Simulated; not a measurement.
Computed with an electronic-structure code on PBE0-D4/def2-TZVP structures; ΔE is electronic, products minus reactants. CCSD(T)/CBS adds triple-zeta CCSD(T) − MP2 to the extrapolated MP2 energy (def2 sets, frozen cores). DFT in def2-TZVPP. B3LYP here is the variant with VWN-RPA as its local correlation; programs differ in this. HSE06 is defined as in plane-wave codes. def2 core potentials past Kr. For Hf outer-core shells are correlated without core-valence functions, which leaves a few kJ/mol of doubt a bond. One conformer a species, not always the lowest.

`C[O][Hf]([NH2])([OH])[O][SiH3]` + `N=C(O)F` → `N=C(F)O[SiH3]` + `C[O][Hf]([NH2])([OH])[OH]`  (ligand exchange at the Si–O bond)

`C[O][Hf]([NH2])([OH])[O][SiH3]`:

Cartesian coordinates in Å:
```
C -0.734 -2.206 1.878
O -0.298 -1.020 1.308
Hf 0.198 0.647 0.501
N 2.222 0.849 0.675
O -0.586 2.216 1.303
O -0.307 0.551 -1.396
Si -0.530 0.499 -3.003
H 0.091 -2.713 2.391
H -1.527 -2.018 2.610
H -1.129 -2.882 1.112
H 2.705 1.721 0.835
H 2.905 0.107 0.623
H -1.199 2.804 1.730
H 0.350 -0.529 -3.624
H -0.218 1.818 -3.621
H -1.944 0.156 -3.320
```

`N=C(O)F`:

Z-matrix (Å, degrees):
```
C
O 1 1.323
F 1 1.325 2 108.5
N 1 1.249 2 125.5 3 -180.0
H 2 0.965 1 106.6 3 180.0
H 4 1.013 1 112.0 2 -180.0
```

`N=C(F)O[SiH3]`:

```xyz
9

N     0.177    0.805    1.710
C    -0.659    0.938    0.791
F    -1.661    1.781    0.947
O    -0.769    0.371   -0.405
Si    0.291   -0.777   -1.006
H     0.907    0.136    1.493
H     0.297   -1.955   -0.106
H    -0.236   -1.107   -2.344
H     1.653   -0.194   -1.080
```

`C[O][Hf]([NH2])([OH])[OH]`:

Z-matrix (Å, degrees):
```
C
O 1 1.385
H 1 1.097 2 110.8
H 1 1.097 2 111.2 3 120.2
H 1 1.097 2 110.7 3 -119.7
Hf 2 1.927 1 165.4 3 -114.4
O 6 1.936 2 108.8 1 111.9
N 6 2.045 2 110.4 1 -4.9
O 6 1.938 2 108.6 1 -122.0
H 7 0.951 6 158.7 2 51.1
H 8 1.010 6 125.6 2 91.8
H 8 1.010 6 125.7 2 -90.5
H 9 0.951 6 155.9 2 -32.3
```

```
             level  ΔE (kcal/mol)  difference from CCSD(T)/CBS
           BLYP-D4           12.3                         -0.5
         r2SCAN-D4           13.2                          0.4
           ωB97M-V           12.8                          0.0
          PBE-QIDH           13.8                          1.0
               PBE           12.6                         -0.2
            revPBE           13.2                          0.4
             B3LYP           13.2                          0.4
             HSE06           13.3                          0.5
             BHLYP           13.8                          1.0
           LC-ωPBE           13.0                          0.2
      MP2/def2-SVP           16.1                          3.3
     CCSD/def2-SVP           16.2                          3.4
    MP2/def2-TZVPP           13.8                          1.0
   CCSD/def2-TZVPP           14.0                          1.2
CCSD(T)/def2-TZVPP           13.8                          1.0
    CCSD/CBS(def2)           13.0                          0.2
       CCSD(T)/CBS           12.8                            0
```

Largest T1 diagnostic among the species: 0.015.

Leaving LDA and LC-ωPBE aside and taking each functional with its dispersion term where it has one, the values, not all of them listed here, spread over 2.0 kcal/mol, from revPBE-D4 to B97M-V. LDA lies −0.9 kcal/mol from PBE without D4. In def2-TZVPP, CCSD(T) changes the Hartree–Fock value by −1.3 kcal/mol (the triples alone add −0.2 kcal/mol) and MP2 changes it by −1.4 kcal/mol.

CCSD(T)/CBS has its own doubt, a few kJ/mol and more with outer-core shells, so smaller differences from it don't rank the levels.

Wall times of runs on species here (6 to 16 atoms): CCSD(T)/def2-SVP single point (4 runs), 1.9 to 12 s each on 2 threads, plus one NVIDIA H100 GPU for 2 of the runs; BLYP-D4/def2-TZVPP single point (4 runs), 1 to 4.6 s each on 2 threads, plus one NVIDIA H100 GPU for 2 of the runs; LC-wPBE/def2-TZVPP single point (4 runs), 1.2 to 6 s each on 2 threads, plus one NVIDIA H100 GPU for 2 of the runs; B97M-V/def2-TZVPP single point (4 runs), 3.5 to 8.5 s each on 2 threads, plus one NVIDIA H100 GPU for 2 of the runs; CCSD(T)/def2-TZVPP single point (4 runs), 6.5 s to 3 min each on 2 threads, plus one NVIDIA H100 GPU for 2 of the runs; PBE0-D4/def2-TZVP vibrational analysis (4 runs), 36 s to 3.4 min each on 2 threads, plus one NVIDIA H100 GPU for 2 of the runs. They ran on various AMD EPYC, Arm Neoverse and Intel Xeon processors (where recorded). Some hosts and some GPUs were shared, and the program was a development build.
